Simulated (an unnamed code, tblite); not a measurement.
Isomers of Sr$_{5}$S$_{5}$ (singlet), found by a short tight-binding search and relaxed with r2SCAN-D4/def2-SVP in the unnamed code.

In the def2 sets Sr takes a core potential; there is no spin–orbit coupling. The xTB rows come from tblite. LC-ωPBE has ω = 0.4 bohr⁻¹. HSE06 is defined as in plane-wave codes, on full-range PBE exchange. Correlated methods freeze 25 core orbitals; core or outer-core shells of Sr are correlated, in sets that lack core-valence functions.

Other spin states weren't relaxed.

A:

```xyz
10

Sr   -0.1305   -1.2152    1.4300
Sr   -1.7873    0.8575   -1.6536
Sr   -0.7906    2.1741    3.2985
Sr    2.0437    1.2323   -0.9853
Sr    0.6137   -2.0590   -2.3607
S     0.5052    0.6420   -3.2548
S    -1.7742   -1.8042   -0.9065
S    -0.2850    1.8824    0.5788
S    -0.6772   -0.3027    4.0524
S     2.2823   -1.4071   -0.1988
```

B:

```csv
atom,x (Å),y (Å),z (Å)
Sr1,2.4508,0.4237,-1.4837
Sr2,-1.2986,0.3488,-1.0995
Sr3,0.5745,-2.8229,-0.2973
Sr4,-1.2426,-0.7482,2.5067
Sr5,0.6339,2.4983,1.3204
S6,-1.9717,1.6994,1.5321
S7,1.4105,-0.3788,1.1943
S8,-2.0155,-2.2239,0.3394
S9,0.7075,-1.3599,-2.6026
S10,0.7513,2.5634,-1.4098
```

Question: Estimate their order by electronic energy at PBE0-D4/def2-TZVP, counted from the lowest.

Answer: B (0.00) < A (0.40), in eV.

Question: Do the other levels pick the same lowest one?

Answer: Not HF/def2-SVP. Energies above each level's lowest (eV):

```csv
level,A,B
GFN1-xTB,0.48,0.00
HF/def2-SVP,0.00,0.01
PBE-D4/def2-TZVP,0.43,0.00
r2SCAN-D4/def2-TZVP,0.39,0.00
PBE0-D4/def2-TZVP,0.40,0.00
HSE06-D4/def2-TZVP,0.40,0.00
LC-ωPBE/def2-TZVP,0.31,0.00
MP2/def2-SVP,0.37,0.00
```
Point groups (tolerance 0.1 Å): A Cs, B C4v. Lower isomers may exist.

Timing: 14 timed runs behind this (inputs of 10 atoms), on 1 to 2 threads of AMD EPYC 7R13, plus one NVIDIA H100 GPU for 10 of the runs. Of these: MP2/def2-SVP single point in the unnamed code (2 runs), 10 to 11 s each on 2 threads. Each time covers all that its run computed. The hosts and some GPUs were shared, so the times are rough. The unnamed code was a development build.
